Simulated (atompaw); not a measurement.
# Building the PAW (atompaw) potential for beryllium (PBEsol, scalar-relativistic).

Input for atompaw 4.2.0.5:

```
Be 4
GGA-PBESOL scalarrelativistic loggrid 1500 logderivrange -2 5 176
2 2 0 0 0 0
2 1 0
0 0 0
c
v
v
1
3.00 2.30 2.25 2.80
y
4.7
n
y
1.55
n
custom rrkj gramschmidtortho gaussian
bessel
3.00
2.00
3.00
3.00
PWSCFOUT
UPFDX 0.0125d0 UPFXMIN -7.d0 UPFZMESH 4.d0
END
```

Command:

```bash
atompaw < Be.input > Be.log
```

The program printed (summary file):

```
Completed calculations for Be (AE)

 Exchange-correlation type: GGA, Perdew-Burke-Ernzerhof modified (PBEsol)

 Radial integration grid is logarithmic
 r0 =   1.7861479E-03 h =   7.1445917E-03   n =      1500 rmax =   8.0000000E+01

 Scalar relativistic calculation

 AEatom converged in  21 iterations
   nz     =   4.00
   delta  =       1.227447223143E-17

 All Electron Orbital energies:
  n  l      occupancy      energy
  1  0      2.0000000E+00 -7.7507503E+00
  2  0      2.0000000E+00 -4.0742303E-01
  2  1      0.0000000E+00 -1.4466569E-01

 Total energy
   Total                    :      -29.07035780733996

 ---
 Completed calculations for Be (SC)

 Exchange-correlation type: GGA, Perdew-Burke-Ernzerhof modified (PBEsol)

 Radial integration grid is logarithmic
 r0 =   1.7861479E-03 h =   7.1445917E-03   n =      1500 rmax =   8.0000000E+01

 Scalar relativistic calculation

 SCatom converged in   1 iterations
   nz     =   4.00
   delta  =       4.711998192462E-20

 Valence Electron Orbital energies:
  n  l      occupancy      energy
   2  0      2.0000000E+00 -4.0742303E-01
   2  1      0.0000000E+00 -1.4466569E-01

 Total energy
   Total                    :      -29.07035780733586
   Valence                  :       -6.33519415335894

 PAW parameters:
       lmax =            1
         rc =    3.0104459872666647
        irc =         1041
   rc_shape =    2.3107191575875432
    rc_vloc =    2.2616808543868818
    rc_core =    2.8027424307812043
   Vloc: truncated form - Vps(r)=A.sin(qr)/r for r<rc
   Projector type: RRKJ pseudization + Gram-Schmidt ortho.
   Gaussian compensation charge shape with gausstol =   1.0000E-04

 Number of basis functions     4
 No.   n  nodes  l      Energy         Cp coeff         Occ
  1    2    1    0   -0.4074230E+00  0.1000000E+01  0.2000000E+01
  2  999    2    0    0.4700000E+01  0.8714720E+00  0.0000000E+00
  3    2    0    1   -0.1446657E+00  0.1000000E+01  0.0000000E+00
  4  999    1    1    0.1550000E+01 -0.1100691E+01  0.0000000E+00

 Eigenvalues of overlap operator (in the basis of projectors):
    1        2.42496734E-02
    2        1.02037911E+00
    3        1.30743942E+00
    4        1.88402962E+01

 Orbital leakage outside PAW augmentation regions
   orb  is_core?  %out_of_sphere
   1 0    T           0.00
   2 0    F          30.93
   2 1    F          47.35

 Summary of PAW energies
   Total valence energy     :     -6.33519539533664
   Smooth energy            :      2.64400711494436
   One center               :     -8.97920251028100
   Smooth kinetic           :      0.76788274879929
   Vloc energy              :      0.72033300269037
   Smooth exch-corr         :     -0.96510092760570
   One-center xc            :     -4.25957882394292

  Detected negative values for pseudo core + nhat
    which may cause trouble
  Please try reducing rc_core and or adjusting compensation charge shape
```

The run took about 0.58 s on one core of a shared server CPU.
